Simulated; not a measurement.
Coupled-cluster diagnostics for AlMe2(NH2) (C2H8AlN).

Geometry of the singlet (PBE0-D4/def2-SVP):

```tsv
atom	x (Å)	y (Å)	z (Å)
Al1	0.1706	0.0315	0.0757
C2	-0.2657	-1.7750	-0.5426
C3	-1.0853	1.5282	-0.0619
N4	1.7722	0.3240	0.7928
H5	0.5507	-2.4973	-0.3815
H6	-0.5038	-1.7789	-1.6205
H7	-1.1606	-2.1662	-0.0280
H8	-0.6753	2.4753	0.3246
H9	-2.0152	1.3184	0.4948
H10	-1.3858	1.7000	-1.1100
H11	2.4962	-0.3756	0.9111
H12	2.1022	1.2155	1.1455
```

Correlated methods freeze 8 core orbitals.

Question: Estimate the CCSD(T) correlation energy, the shares of MP2 and (T), T1 and the reference's ⟨S²⟩ for: charge 0, singlet, own geometry in def2-TZVP; and the rough time on 2 threads of Intel Xeon 6975P-C on a shared host.

Answer: 
```csv
state,basis,correlation (eV),MP2 share (%),(T) share (%),T1,⟨S²⟩ (pure),wall time
"charge 0, singlet, own geometry",def2-TZVP,-19.249,90.0,3.5,0.010,0.00 (0.00),18 s
```
Customary marks for T1 are 0.02 (closed shells), 0.045 (open shells) and about 0.05 (3d metals). T1 stays under 0.02 throughout.
